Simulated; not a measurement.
Input (BHLYP/def2-TZVPD):

Input:
```yaml
crystal:
  periodic: [false, false, false]
  atoms:
    - {symbol: Hf, position_ang: [0.00000000, 0.00000000, 0.00000000]}
basis:
  gaussian:
    orbitals: def2-TZVPD
hamiltonian:
  xc: {name: BHLYP}
total_charge: 1
magnetization: {spin_polarized: true, initial_magnetization: 1}
scf: {lower_state_search: full}
```

Output:

```
Functional definition: BHLYP
integrals: 0.01 GiB planned
467 factors; their error is unknown
mean field: 0.13 GiB planned
mean field evaluation 1: about -1292.9082 eV, gradient 3.8e0 eV
mean field evaluation 2: about -1293.0159 eV, gradient 6.8e-1 eV
mean field evaluation 4: about -1293.0398 eV, gradient 2.2e-1 eV
mean field evaluation 8: about -1293.0433 eV, gradient 3.2e-2 eV
mean field evaluation 16: about -1293.2070 eV, gradient 8.2e-2 eV
mean field evaluation 32: about -1293.1934 eV, gradient 6.7e-1 eV
mean field evaluation 64: about -1292.7701 eV, gradient 3.5e0 eV
mean field evaluation 96: about -1292.9976 eV, gradient 1.6e0 eV
mean field evaluation 128: about -1292.7568 eV, gradient 5.0e0 eV
mean field evaluation 160: about -1292.3381 eV, gradient 1.7e-1 eV
mean field evaluation 192: about -1290.5729 eV, gradient 1.7e0 eV
mean field evaluation 224: about -1293.2070 eV, gradient 3.4e-6 eV
mean field -1293.20700451 eV, -47.5244808485 hartree, gradient 3.6e-5 eV, S^2 1.209137; 14 other end points of the search recorded, 0 dependent functions left out
reference -1293.20711061 eV, -47.5244847476 hartree; 6, 5 occupied and 37, 38 virtual orbitals, 467 factors
Total energy: -1293.20711061 eV, -47.5244847476 hartree
```

The determinant is spin-contaminated: <S^2> is 1.21 against 0.75 for a pure state.
